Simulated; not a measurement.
The numbers below are computed, except where a source is named.
The neon ion Ne+, 9 electrons, occupied as [He] 2s2 2p5.

Level of theory: non-relativistic Kohn-Sham, r2SCAN, spin-polarised, spherical densities, point nucleus; open shells are filled with parallel spins first; meta-GGA in the generalised Kohn-Sham scheme (a radial shooting solver on a logarithmic mesh with Libxc functionals).

Energy parts (eV):
total: -3485.993
kinetic: 3478.766
electron-nucleus: -8243.131
Hartree: 1601.932
exchange-correlation: -323.560

Orbitals (lengths in bohr, moments of r in powers of bohr):
| orbital | occ. | eigenvalue (eV) | <1/r> |
|---|---|---|---|
| 1s up | 1 | -860.0249 | 9.602 |
| 1s down | 1 | -858.8302 | 9.612 |
| 2s up | 1 | -58.8029 | 1.701 |
| 2s down | 1 | -56.2689 | 1.678 |
| 2p up | 3 | -34.2559 | 1.552 |
| 2p down | 2 | -31.5357 | 1.522 |

The highest occupied level is 2p down at -31.536 eV. The density falls to 0.001 e/bohr^3 at r = 2.61 bohr. The electron density at the nucleus is 623.1 e/bohr^3. Spin moment in Bohr magnetons: 1.

Cost: the run behind this took 0.11 s of wall time on one thread of Arm Neoverse N1. The host was shared with other jobs.
